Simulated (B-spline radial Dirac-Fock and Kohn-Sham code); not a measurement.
## Th¹⁹⁺: eigenvalues, ΔSCF and the reference

System: the Th¹⁹⁺ ion in the configuration 1s2 2s2 2p6 3s2 3p6 3d10 4s2 4p6 4d10 4f14 5s2 5p6 5d3.

The density-functional columns are spherical, spin-unpolarised Dirac-Kohn-Sham results without Breit or QED terms: −ε is minus the orbital energy of the initial state and ΔSCF the difference of two total energies. The reference in the last column comes from Dirac-Fock ΔSCF + Breit + QED. All numbers are from a radial finite-basis atomic code, in eV; a selection of levels is shown. The Kohn-Sham columns are given as differences from the reference. For the 1s level of heavy atoms much of the gap between ΔSCF and the reference is the Breit and QED part, -681.5 eV here; for other levels the error of the functional can be larger.

```csv
level,LDA −ε − DF,LDA ΔSCF − DF,Dirac-Fock
K,-77.4,+675.9,110063.5
L1,-192.8,-40.4,20896.1
L2,-123.4,+73.1,20111.9
L3,-159.7,-3.1,16718.6
M1,-121.1,-68.4,5601.8
M2,-97.5,-41.0,5248.7
M3,-98.6,-48.6,4463.6
M4,-73.9,-15.2,3904.2
M5,-76.6,-20.2,3745.3
N1,-73.4,-45.3,1736.6
N2,-62.9,-34.8,1577.9
N3,-61.9,-35.7,1372.5
N4,-46.6,-20.3,1117.1
N5,-46.5,-20.7,1079.0
N6,-26.6,-0.1,743.6
N7,-26.9,-0.7,734.2
O1,-24.0,-7.5,668.4
O2,-15.6,+0.4,600.8
O3,-16.0,-1.1,547.5
"O4,5",-11.9,+1.9,446.2
```

Values without a named source are computed, but for edge energies of neutral atoms, which are taken from tables.
